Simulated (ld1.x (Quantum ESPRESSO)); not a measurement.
# Transferability test, TM potential for nobelium

nobelium, norm-conserving Troullier–Martins (Kleinman–Bylander form), made with ld1.x (Quantum ESPRESSO) 7.5 (PBE, fully relativistic). Core [Xe] 4f14 5d10, reference 5f14 6s2 6p6 6d0 7s1.5 7p0 (charge +0.5). Waves: 6s (bound): rc 2.05 bohr; 6p (bound): rc 2.60 bohr; 6d (bound, empty): rc 4.10 bohr; 5f (bound): rc 1.30 bohr. Local part: all-electron potential smoothed inside 3.15 bohr (lloc = -1). Core correction: none.

Open shells are filled in proportion to 2j + 1 (rel_dist='average').

Occupied shells without a wave of their own: 7s. They enter only through the test configuration that unscreens the potential.

Energies are relative to the spin-unpolarised reference configuration 5f14 6s2 6p6 6d0 7s1.5 7p0; without spin polarisation the order of configurations can differ from experiment.

| valence configuration | charge | ΔE all-electron (eV) | error AE − PS (meV) |
| --- | --- | --- | --- |
| 5f14 6s2 6p6 6d0 7s2 7p0 | 0 | -2.748 | -233 |
| 5f14 6s2 6p6 6d0 7s1 7p0 | +1 | 4.165 | +310 |
| 5f14 6s2 6p6 6d0 7s0 7p0 | +2 | 17.125 | +1169 |
| 5f14 6s2 6p6 6d0 7s0 7p1 | +1 | 8.762 | +828 |
| 5f14 6s2 6p6 6d1 7s1 7p0 | 0 | 1.096 | +240 |

(1) What are ΔE and the potential's error for 5f14 6s1 6p6 6d0 7s2 7p0?

(2) What are ΔE and the potential's error for 5f13 6s2 6p6 6d1 7s1 7p0?

Levels in the configuration 5f14 6s2 6p6 6d0 7s2 7p0:

| level | all-electron (eV) | pseudo (eV) |
| --- | --- | --- |
| 5f j=5/2 | -6.914 | -7.070 |
| 5f j=7/2 | -4.586 | -4.742 |
| 6s j=1/2 | -63.584 | -63.748 |
| 6p j=1/2 | -38.600 | -38.764 |
| 6p j=3/2 | -22.100 | -22.261 |
| 7s j=1/2 | -4.149 | -3.759 |

A Bessel basis up to 400 Ry misses an occupied level by 0.03 Ry, so cutoffs and ghosts were not judged. The potential misses its own reference levels by up to 0.5 eV.

## Answers

(1) ΔE = 66.912 eV all-electron; the error (AE − PS) is -465 meV.

(2) ΔE = 12.461 eV all-electron; the error (AE − PS) is +90 meV.

The 7s level has no wave, so the channel is fitted at the deeper level alone: the likely source of the large errors.

The run behind this needed 4.8 s of wall time on one thread (processor not recorded).
